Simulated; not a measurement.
Reactions of `[CH3][AlH][O][SiH2]O`.

Gas-phase electronic energies from the program, PBE0-D4/def2-TZVP geometries. CBS: MP2 limit from def2 TZ/QZ plus the TZ coupled-cluster correction, frozen cores. This one scheme is used for every species. Elements past krypton have def2 core potentials. For Ge, Sb, Sn, Te outer-core shells are correlated without core-valence functions, which leaves a few kJ/mol of doubt a bond. Scalar relativity is left out up to krypton. One conformer a species, not always the lowest.

Order these by ΔE at CCSD(T)/CBS, lowest first. (An estimate is asked.)
A. `[CH3][AlH][O][SiH2]O` + `CC(O)(F)F` → `O[SiH2][O][AlH2]` + `COC(C)(F)F`
B. `[CH3][AlH][O][SiH2]O` → `[OH][AlH][CH2]O[SiH3]`
C. `[CH3][AlH][O][SiH2]O` + `SC[SiH2][SbH2]` → `[CH3][AlH][SiH2][SbH2]` + `O[SiH2]OCS`
D. `[CH3][AlH][O][SiH2]O` → `C[O][Al]([OH])[SiH3]`
E. `[CH3][AlH][O][SiH2]O` → `[CH3][AlH][OH]` + `O[SiH]`
F. `[CH3][AlH][O][SiH2]O` + `[SiH3][TeH]` → `[CH3][AlH][Te][SiH3]` + `O[SiH2]O`
G. `[CH3][AlH][O][SiH2]O` + `[CH3][SnH]([CH3])[OH]` → `[CH3][AlH][O][SiH2]C` + `[CH3][SnH]([OH])[OH]`
H. `[CH3][AlH][O][SiH2]O` + `[CH3][GeH2][GeH3]` → `[CH3][AlH][GeH2][CH3]` + `O[SiH2][O][GeH3]`

F (+7.4 kcal/mol), G (+14.7 kcal/mol), A (+25.4 kcal/mol), H (+33.6 kcal/mol), D (+42.2 kcal/mol), C (+51.5 kcal/mol), B (+60.5 kcal/mol), E (+76.2 kcal/mol).

Largest T1 diagnostic: 0.016, for `O[SiH]`.

Wall times of runs on species here (4 to 14 atoms): PBE0-D4/def2-TZVP relaxation (20 runs), 2.1 s to 2.5 min each; PBE0-D4/def2-TZVP vibrational analysis (13 runs), 6 s to 3.7 min each. They ran on 2 to 4 threads of various AMD EPYC, Arm Neoverse and Intel Xeon processors (where recorded). Some hosts were shared, so the times are rough. The program was a development build.
